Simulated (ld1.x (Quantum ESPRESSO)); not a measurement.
# Tc: RRKJ pseudisation with PBE, scalar-relativistic reference atom.

ld1.x (Quantum ESPRESSO) 7.5 was run on this input:

```
&input
   title='Tc', zed=43., rel=1, dft='PBE', iswitch=3,
   config='[Kr] 4d5 5s1.5 5p0.5',
   nld=3, rlderiv=2.85, eminld=-5.0, emaxld=5.0, deld=0.02
 /
 &inputp
   pseudotype=2, tm=.false., lloc=2,
   nlcc=.false.,
   file_pseudopw='Tc.UPF', file_wfcaegen='ae.wfc', file_wfcncgen='nc.wfc', file_beta='beta', file_chi='chi'
 /
3
5S  1  0   1.50   0.00  2.60  2.60  0.0
4P  2  1   6.00   0.00  1.70  1.70  0.0
4D  3  2   5.00   0.00  2.05  2.05  0.0
 &test
   configts(1)='4p6 4d5 5s1.5 5p0.5'
 /
```

Command:

```bash
ld1.x < Tc.in > Tc.out
```

Output (shortened: banner, matrices, multipoles, cross overlaps and the repeated all-electron block are left out):

```
[... start of the log left out ...]

     Ekin =    8850.333330 Ry,    4425.166665 Ha,  120414.919323 eV
     Encl =  -20653.965761 Ry,  -10326.982881 Ha, -281011.519921 eV
     Eh   =    3488.939750 Ry,    1744.469875 Ha,   47469.443560 eV
     Exc  =    -256.361187 Ry,    -128.180594 Ha,   -3487.971645 eV

     normalization and overlap integrals

     s(1S/1S) =  1.000000  <r> =   0.0343  <r2> =    0.0016  r(max) =   0.0224
     s(2S/2S) =  1.000000  <r> =   0.1496  <r2> =    0.0264  r(max) =   0.1257
     s(2P/2P) =  1.000000  <r> =   0.1304  <r2> =    0.0208  r(max) =   0.1004
     s(3S/3S) =  1.000000  <r> =   0.4154  <r2> =    0.1976  r(max) =   0.3730
     s(3P/3P) =  1.000000  <r> =   0.4163  <r2> =    0.2016  r(max) =   0.3638
     s(4S/4S) =  1.000000  <r> =   1.0576  <r2> =    1.2674  r(max) =   0.9525
     s(4P/4P) =  1.000000  <r> =   1.1722  <r2> =    1.5748  r(max) =   1.0266
     s(3D/3D) =  1.000000  <r> =   0.3990  <r2> =    0.1910  r(max) =   0.3131
     s(4D/4D) =  1.000000  <r> =   1.7097  <r2> =    3.5913  r(max) =   1.2697
     s(5S/5S) =  1.000000  <r> =   3.2605  <r2> =   12.2046  r(max) =   2.7218
     s(5P/5P) =  1.000000  <r> =   4.6648  <r2> =   25.6849  r(max) =   3.6284

     ------------------------ End of All-electron run ------------------------

     --------------------- Generating NC pseudopotential ---------------------

      Generating local pot.: lloc=2, matching radius rcloc =   2.0500

      Wfc   5S  rcut= 2.622  Estimated cut-off energy=       17.87 Ry
     l=   0 Node at 0.85112173
      This function has    1 nodes for 0 < r <    2.622

 %%%%%%%%%%%%%%%%%%%%%%%%%%%%%%%%%%%%%%%%%%%%%%%%%%%%%%%%%%%%%%%%%%%%%%%%%%%%%%
     Error in routine compute_phi (1):
     phi has nodes before r_c
 %%%%%%%%%%%%%%%%%%%%%%%%%%%%%%%%%%%%%%%%%%%%%%%%%%%%%%%%%%%%%%%%%%%%%%%%%%%%%%

     stopping ...
```

The run stopped because the RRKJ expansion in Bessel functions gave a pseudo-wave with a node inside its radius.

The run took about 0.12 s on one core of a shared server CPU.
